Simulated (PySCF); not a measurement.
Compound: W(CtBu)(NH2)3, C5H15N3W (singlet state).
SMILES: `CC(C)(C)[C]#[W]([NH2])([NH2])[NH2]`

The closed-shell ground state was solved at several levels (PySCF, density fitting, gas phase). Isolated species at its PBE0-D3(BJ)/def2-SVP geometry, gas phase. Atoms past krypton carry effective core potentials; spin–orbit coupling is left out.

| level | basis functions | HOMO (eV) | LUMO (eV) | gap (eV) | dipole (D) |
| --- | --- | --- | --- | --- | --- |
| PBE0/def2-SVPD | 315 | -6.17 | -0.14 | 6.03 | 1.63 |
| PBE0/pcSseg-1 (def2-TZVP on W) | 251 | -6.03 | 0.02 | 6.05 | 1.91 |

What might wB97X-D/pcSseg-1 (def2-TZVP on W) (251 basis functions) give for the same quantities?

HOMO -7.83 eV, LUMO 1.64 eV, gap 9.47 eV, dipole 1.96 D.

Over all these levels, which gives the widest orbital gap and which the narrowest?

wB97X-D/pcSseg-1 (def2-TZVP on W) (range-separated hybrid) has the widest, 9.47 eV, and PBE0/def2-SVPD (global hybrid, 25 % exact exchange) the narrowest, 6.03 eV. Functional and basis both differ between the two, so the spread mixes both effects.

How far do the dipole and the HOMO energy spread over the levels?

The dipole runs from 1.63 to 1.96 D (mean 1.83 D) and the HOMO from -7.83 to -6.03 eV.

Wall-clock times with 24 atoms in the input: PBE0/pcSseg-1 W:def2-TZVP NMR shielding, 3.8 min; wB97X-D/pcSseg-1 W:def2-TZVP NMR shielding, 4 min; TDDFT PBE0/def2-SVPD, 6.2 min. They ran on one thread of Intel Xeon at 2.5 GHz. The times give a sense of scale, and aren't a controlled comparison. The hosts were shared, so the times are rough.
